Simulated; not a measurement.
Au(NCMe)(SH) (C2H4AuNS). The state is a triplet with charge 0. Geometry PBE-D4/def2-SVP, that of the neutral singlet; atoms count from 1.

```
atom   x (Å)   y (Å)   z (Å)
 Au1  -1.409  -1.195   1.269
  N2  -0.151  -0.207   0.049
  C3   0.577   0.370  -0.660
  C4   1.479   1.083  -1.545
  H5   1.523   0.577  -2.530
  H6   2.500   1.112  -1.115
  H7   1.127   2.123  -1.697
  S8  -2.841  -2.368   2.590
  H9  -2.805  -1.494   3.639
```

In the def2 sets Au takes a core potential; there is no spin–orbit coupling. At PBE0-D4/def2-TZVP a singlet of charge 0 lies 4.25 eV below the triplet at the same geometry.

Q: Estimate the Mulliken populations from the PBE0/def2-TZVP orbitals of the program.

A: 
| atom | charge (e) | spin (α − β) | d electrons |
| --- | --- | --- | --- |
| Au1 | 0.03 | 0.56 | 9.40 |
| N2 | -0.27 | 0.12 | – |
| C3 | -0.04 | 0.39 | – |
| C4 | -0.27 | -0.05 | – |
| H5 | 0.15 | 0.05 | – |
| H6 | 0.16 | 0.01 | – |
| H7 | 0.15 | 0.02 | – |
| S8 | -0.11 | 0.89 | – |
| H9 | 0.20 | 0.01 | – |
Mulliken values depend strongly on the basis.

Q: Where does the spin sit?

A: Summed by element: Au 0.56, N 0.12, C 0.34, H 0.10, S 0.89, of 2 unpaired in all. Largest on single atoms: S8 0.89, Au1 0.56, C3 0.39.

Q: And the Mayer bond orders between heavy atoms (over 0.3)?

A: Au1–N2 0.80 (2.01 Å); Au1–S8 1.15 (2.27 Å); N2–C3 2.29 (1.17 Å); C3–C4 1.04 (1.45 Å).
